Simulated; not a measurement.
CH6FGeNO can be A, `N[CH2][GeH]([OH])[F]`, or B, `N[CH](O)[GeH2][F]`.

Program: an electronic-structure code. Geometries: PBE0-D4/def2-TZVP. ΔE: electronic, gas phase. CBS: MP2 limit from def2 TZ/QZ plus the TZ coupled-cluster correction, frozen cores. Functionals use def2-TZVPP. B3LYP here is the variant with VWN-RPA as its local correlation; programs differ in this. For Ge outer-core shells are correlated without core-valence functions, which leaves a few kJ/mol of doubt a bond. Scalar relativity is left out up to krypton. One conformer a species, not always the lowest.

(1) Which isomer does CCSD(T)/CBS put lower? Give the gap. (An estimate is asked.)

(2) Give E(B) − E(A) in kcal/mol with MP2/def2-TZVPP, ωB97M-V, B2PLYP, PBE0-D4, B3LYP, r2SCAN-D4, PBE-D4. (Best estimate.)

Largest T1 diagnostic: 0.012.

Results:

(1) Computed: A, by 27.0 kcal/mol.

(2) Computed: MP2/def2-TZVPP 28.7, ωB97M-V 25.7, B2PLYP 26.8, PBE0-D4 24.6, B3LYP 25.3, r2SCAN-D4 25.3, PBE-D4 23.3. None reverses the order clearly.

From PBE to PBE0 (25 % exact exchange), in def2-TZVPP and without D4, E(B) − E(A) moves by +1.3 kcal/mol.

Wall-clock times of runs on species here (11 atoms): PBE-D4/def2-TZVPP single point (2 runs), 2.7 to 3 s each; CCSD(T)/def2-TZVPP single point (2 runs), 5.4 to 6.1 min each. They ran on 4 threads of Arm Neoverse V1. The hosts were shared, and the program was a development build.
